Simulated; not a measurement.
The roentgenium ion Rg12+, 99 electrons, occupied as [Xe] 4f14 5d9 5f14 6s2 6p6 (not the ground configuration). Method: scalar-relativistic Kohn-Sham, BLYP, spin-polarised, spherical densities, finite nucleus; open shells are filled with parallel spins first (spin-orbit coupling, left out, can overturn this in heavy ions); Fermi nuclear charge, rms radius 6.05 fm (estimated from 0.836 A^(1/3) + 0.57 fm); computed with a radial shooting solver on a logarithmic mesh with Libxc functionals.

Normalised radial functions P(r) = r R(r), r in bohr:

r	5d down	5f down
0.001054	0.0001	0.0000
0.001406	0.0002	0.0000
0.00186	0.0004	0.0000
0.002461	0.0008	0.0000
0.003283	0.0017	0.0000
0.004343	0.0035	0.0000
0.005793	0.0073	0.0001
0.007665	0.0147	0.0002
0.01014	0.0290	0.0006
0.01353	0.0571	0.0017
0.0179	0.1063	0.0043
0.02387	0.1916	0.0112
0.03158	0.3172	0.0272
0.04179	0.4766	0.0626
0.05574	0.6248	0.1368
0.07375	0.6430	0.2659
0.09836	0.3876	0.4632
0.1301	-0.1593	0.6719
0.1722	-0.7462	0.7700
0.2297	-0.8559	0.5712
0.3039	-0.1647	0.0070
0.4053	0.9420	-0.7572
0.5363	1.5276	-1.2697
0.7096	1.2732	-1.2802
0.9464	0.6320	-0.8868
1.252	0.1927	-0.4344
1.67	0.0304	-0.1344
2.21	0.0023	-0.0249
2.924	0.0001	-0.0022

5d down: eigenvalue -456.48 eV, 2 radial nodes at r = 0.121, 0.318 bohr, <r> = 0.598 bohr, 90 % of the charge inside 0.859 bohr. 5f down: eigenvalue -260.36 eV, 1 radial node at r = 0.305 bohr, <r> = 0.703 bohr, 90 % of the charge inside 1.05 bohr.

Run time: the calculation behind this needed 0.26 s of wall time on one thread (processor not recorded).
